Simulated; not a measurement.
Reactions of CH₇FSSi₂, SMILES `C[SiH](F)[SiH2]S`.

Computed with an electronic-structure code on PBE0-D4/def2-TZVP structures; ΔE is electronic, products minus reactants. CCSD(T)/CBS is the MP2 limit (def2-TZVPP, def2-QZVPP) plus CCSD(T) − MP2 in def2-TZVPP, frozen cores. This one scheme is used for every species. Functionals use def2-TZVPP. Elements past krypton have def2 core potentials. For In, Se, Zr outer-core shells are correlated without core-valence functions, which leaves a few kJ/mol of doubt a bond. Scalar relativity is left out up to krypton. One conformer a species, not always the lowest.

```json
{"reaction": "`C[SiH](F)[SiH2]S` + H₂Se → `S[SiH2][SeH]` + `C[SiH2]F`", "PBE0-D4 (kJ/mol)": "-65", "MP2/CBS(def2) (kJ/mol)": "-85", "ωB97M-V (kJ/mol)": "-74", "ωB97X-V (kJ/mol)": "-68", "CCSD(T)/CBS(def2) (kJ/mol)": "-74"}
{"reaction": "`C[SiH](F)[SiH2]S` + `N[SiH3]` → `C[SiH](F)[SiH2]N` + `[SiH3]S`", "PBE0-D4 (kJ/mol)": "7", "MP2/CBS(def2) (kJ/mol)": "8", "ωB97M-V (kJ/mol)": "7", "ωB97X-V (kJ/mol)": "6", "CCSD(T)/CBS(def2) (kJ/mol)": "7"}
{"reaction": "`C[SiH](F)[SiH2]S` + `C[N](C)[In]([OH])[Cl]` → `C[SiH](F)[SiH2]O` + `C[N](C)[In]([SH])[Cl]`", "PBE0-D4 (kJ/mol)": "-86", "MP2/CBS(def2) (kJ/mol)": "-87", "ωB97M-V (kJ/mol)": "-90", "ωB97X-V (kJ/mol)": "-86", "CCSD(T)/CBS(def2) (kJ/mol)": "-86"}
{"reaction": "`C[SiH](F)[SiH2]S` + `N[SiH2]F` → `C[SiH](F)N[SiH2]F` + `[SiH3]S`", "PBE0-D4 (kJ/mol)": "-73", "MP2/CBS(def2) (kJ/mol)": "-93", "ωB97M-V (kJ/mol)": "-91", "ωB97X-V (kJ/mol)": "-84", "CCSD(T)/CBS(def2) (kJ/mol)": "-88"}
{"reaction": "`C[SiH](F)[SiH2]S` + `[NH2][Zr]([OH])([F])[F]` → `C[SiH](F)[SiH2]N` + `[OH][Zr]([F])([F])[SH]`", "PBE0-D4 (kJ/mol)": "-9", "MP2/CBS(def2) (kJ/mol)": "-10", "ωB97M-V (kJ/mol)": "-11", "ωB97X-V (kJ/mol)": "-10", "CCSD(T)/CBS(def2) (kJ/mol)": "-10"}
{"reaction": "`C[SiH](F)[SiH2]S` + `O[SiH2]B(O)F` → `CO[SiH2]B(O)F` + `F[SiH2][SiH2]S`", "PBE0-D4 (kJ/mol)": "95", "MP2/CBS(def2) (kJ/mol)": "103", "ωB97M-V (kJ/mol)": "94", "ωB97X-V (kJ/mol)": "90", "CCSD(T)/CBS(def2) (kJ/mol)": "96"}
{"reaction": "`C[SiH](F)[SiH2]S` + `O[SiH3]` → `C[SiH](F)[SiH2]O` + `[SiH3]S`", "PBE0-D4 (kJ/mol)": "8", "MP2/CBS(def2) (kJ/mol)": "11", "ωB97M-V (kJ/mol)": "8", "ωB97X-V (kJ/mol)": "7", "CCSD(T)/CBS(def2) (kJ/mol)": "9"}
{"reaction": "`C[SiH](F)[SiH2]S` + `O[SiH2][SiH3]` → `[SiH3][SiH2]O[SiH2]S` + `C[SiH2]F`", "PBE0-D4 (kJ/mol)": "-112", "MP2/CBS(def2) (kJ/mol)": "-137", "ωB97M-V (kJ/mol)": "-132", "ωB97X-V (kJ/mol)": "-127", "CCSD(T)/CBS(def2) (kJ/mol)": "-130"}
{"reaction": "`C[SiH](F)[SiH2]S` + `COCF` → `CO[SiH](C)F` + `FC[SiH2]S`", "PBE0-D4 (kJ/mol)": "-123", "MP2/CBS(def2) (kJ/mol)": "-151", "ωB97M-V (kJ/mol)": "-144", "ωB97X-V (kJ/mol)": "-134", "CCSD(T)/CBS(def2) (kJ/mol)": "-142"}
{"reaction": "`C[SiH](F)[SiH2]S` + H₂ → `C[SiH](F)[SiH3]` + H₂S", "PBE0-D4 (kJ/mol)": "37", "MP2/CBS(def2) (kJ/mol)": "45", "ωB97M-V (kJ/mol)": "33", "ωB97X-V (kJ/mol)": "31", "CCSD(T)/CBS(def2) (kJ/mol)": "35"}
```

Largest T1 diagnostic: 0.017, for `[OH][Zr]([F])([F])[SH]`.

Wall-clock times of runs on species here (2 to 13 atoms): PBE0-D4/def2-TZVPP single point (26 runs), 0.05 to 9.1 s each on 2 to 4 threads, plus one NVIDIA H100 GPU for 3 of the runs; wB97X-V/def2-TZVPP single point (26 runs), 0.15 to 20 s each on 2 to 4 threads, plus one NVIDIA H100 GPU for 3 of the runs; wB97M-V/def2-TZVPP single point (26 runs), 0.15 to 28 s each on 2 to 4 threads, plus one NVIDIA H100 GPU for 3 of the runs; MP2/def2-QZVPP single point (22 runs), 4.3 to 74 s each on 2 to 4 threads, plus one NVIDIA H100 GPU for 3 of the runs; PBE0-D4/def2-TZVP relaxation (26 runs), 0.15 to 82 s each on 2 to 4 threads, plus one NVIDIA H100 GPU for 3 of the runs; PBE0-D4/def2-TZVP vibrational analysis (21 runs), 0.15 s to 11 min each on 2 to 4 threads, plus one NVIDIA H100 GPU for one of the runs. They ran on various AMD EPYC, Arm Neoverse and Intel Xeon processors (where recorded). Some hosts and some GPUs were shared, so the times are rough. The program was a development build.
